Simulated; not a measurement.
The numbers below are computed, except where a source is named.
Species: neutral americium. Configuration: [Xe] 4f14 5d10 5f7 6s1 6p6 7s2 6f1 (not the ground configuration). Code: a radial shooting solver on a logarithmic mesh with Libxc functionals. Model: scalar-relativistic Kohn-Sham, LDA (Slater exchange, Perdew-Wang correlation), spin-polarised, spherical densities, finite nucleus; open shells are filled with parallel spins first (spin-orbit coupling, left out, can overturn this in heavy ions); Fermi nuclear charge, rms radius 5.9048 fm.

Local quantities along the radius. ELF = 1/(1 + alpha^2) is the electron localisation function; alpha = (tau - tau_W)/tau_unif compares the Pauli kinetic energy density with that of the uniform gas (summed over spins). tau is taken from the large components.

```
   r/bohr * ELF (the largest magnitude, 0.999, reaches the edge; | marks zero)
 0.001571 |                                                      *
 0.001888 |                                                      *
 0.002269 |                                                      *
 0.002728 |                                                      *
 0.003253 |                                                      *
  0.00391 |                                                      *
   0.0047 |                                                      *
 0.005649 |                                                     *
 0.006736 |                                                    *
 0.008097 |                                                  *
 0.009733 |                                             *
   0.0117 |                                    *
  0.01395 |                         *
  0.01677 |                  *
  0.02016 |                  *
  0.02423 |                        *
  0.02889 |                                 *
  0.03473 |                                       *
  0.04174 |                                        *
  0.05018 |                                  *
  0.05983 |                        *
  0.07192 |                  *
  0.08645 |                        *
   0.1039 |                                  *
   0.1239 |                                      *
   0.1489 |                              *
    0.179 |                  *
   0.2152 |                    *
   0.2566 |                                 *
   0.3084 |                                      *
   0.3708 |                                *
   0.4457 |                  *
   0.5314 |                  *
   0.6388 |                               *
   0.7678 |                                   *
   0.9229 |                            *
    1.101 |                       *
    1.323 |                        *
     1.59 |                           *
    1.911 |                        *
    2.279 |               *
     2.74 |          *
    3.293 |              *
    3.958 |                             *
     4.72 |                                   *
    5.673 |      *
    6.819 *
    8.197 *
    9.775 *
    11.75 |*
    14.12 |*
    16.98 |*
    20.24 |*
    24.33 *
    29.25 *
    35.16 *
```

On this mesh the ELF has minima near r = 0.020, 0.072, 0.18, 0.53, 1.1, 2.7 bohr, which separate the shells, and maxima near 0.042 (0.74), 0.12 (0.70), 0.31 (0.72), 0.77 (0.65), 1.6 (0.51), 4.7 (0.66).

Cost: the run behind this took 0.53 s (wall time) on one thread of Intel Xeon Platinum 8259CL. The host was shared, so the time is rough.
